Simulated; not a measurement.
Results of a calculation; reference values are marked as such.
Charge is removed step by step from the 7p level of Mc, starting from [Rn] 5f14 6d10 7s2 7p3. Code: a radial shooting solver on a logarithmic mesh with Libxc functionals. Model: scalar-relativistic Kohn-Sham, SCAN, spin-unpolarised, spherical densities, finite nucleus; meta-GGA in the generalised Kohn-Sham scheme; Fermi nuclear charge, rms radius 6.1 fm (estimated from 0.836 A^(1/3) + 0.57 fm).

removed (e)  E - E(0) (eV)  eigenvalue (eV)  E minus straight line (eV)
0                    0.000           -4.490                       0.000
0.1                  0.479           -5.094                      -0.285
0.2                  1.019           -5.709                      -0.509
0.3                  1.620           -6.334                      -0.672
0.4                  2.285           -6.968                      -0.771
0.5                  3.013           -7.611                      -0.807
0.6                  3.806           -8.262                      -0.778
0.7                  4.664           -8.921                      -0.684
0.8                  5.588           -9.587                      -0.524
0.9                  6.581          -10.260                      -0.295
1                    7.640          -10.940                       0.000

Removing the whole electron costs 7.640 eV by Delta-SCF, against 4.490 eV from minus the eigenvalue at the starting occupation. Slater's transition state (half an electron removed) gives 7.611 eV. Integrating minus the eigenvalue over the occupation (Janak's theorem) gives 7.646 eV. In this scalar-relativistic scheme the density is built from large components alone, so the theorem holds only approximately. The mean slope of the eigenvalue, de/dn, is 6.45 eV per electron.

Time and hardware: 11 timed runs behind this needed 0.18 to 0.25 s of wall time each (median 0.2 s), on one thread of Intel Xeon Platinum 8488C. The hosts were shared, so the times are rough.
